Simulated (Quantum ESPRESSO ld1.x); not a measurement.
Results of a calculation; reference values are marked as such.
All-electron atom: the francium ion Fr33+ in [Kr] 4d10 4f8. Level of theory: non-relativistic Kohn-Sham, LDA (Slater exchange, VWN5 correlation), spin-unpolarised, spherical densities, point nucleus; relativity is left out, which matters for an element this heavy (ld1.x of Quantum ESPRESSO 7.5).

Unscreened Slater integrals over Kohn-Sham orbitals (eV). Empty in this configuration: 5p, 5s.

F0(5p,5p): 35.007
F2(5p,5p): 18.736
F0(5p,5s): 35.252
G1(5p,5s): 24.284
F0(5p,4f): 42.914
F2(5p,4f): 14.103
G2(5p,4f): 3.9837
G4(5p,4f): 3.8680
F0(5p,4d): 42.448
F2(5p,4d): 14.720
G1(5p,4d): 4.1420
G3(5p,4d): 4.2450
F0(5p,4p): 42.276
F2(5p,4p): 14.927
G0(5p,4p): 3.2025
G2(5p,4p): 4.2284
F0(5s,5s): 35.510
F0(5s,4f): 43.330
G3(5s,4f): 4.0135
F0(5s,4d): 42.852
G2(5s,4d): 4.3540
F0(5s,4p): 42.682
G1(5s,4p): 4.1967
F0(4f,4f): 70.815
F2(4f,4f): 37.426
F4(4f,4f): 24.397
F6(4f,4f): 17.841
F0(4f,4d): 67.686
F2(4f,4d): 33.793
F4(4f,4d): 21.929
G1(4f,4d): 35.342
G3(4f,4d): 24.120
G5(4f,4d): 17.641
F0(4f,4p): 66.853
F2(4f,4p): 33.493
G2(4f,4p): 26.219
G4(4f,4p): 19.249
F0(4d,4d): 65.961
F2(4d,4d): 33.814
F4(4d,4d): 22.952
F0(4d,4p): 65.192
F2(4d,4p): 33.595
G1(4d,4p): 41.290
G3(4d,4p): 26.530
F0(4p,4p): 64.633
F2(4p,4p): 33.940

Derived for the open shells (J is the average intra-shell exchange parameter used in DFT+U). 4f: F4/F2 = 0.652, F6/F2 = 0.477, J = (286 F2 + 195 F4 + 250 F6)/6435 = 3.096 eV.

The calculation behind this took 1.2 s (wall time) on one thread (processor not recorded).
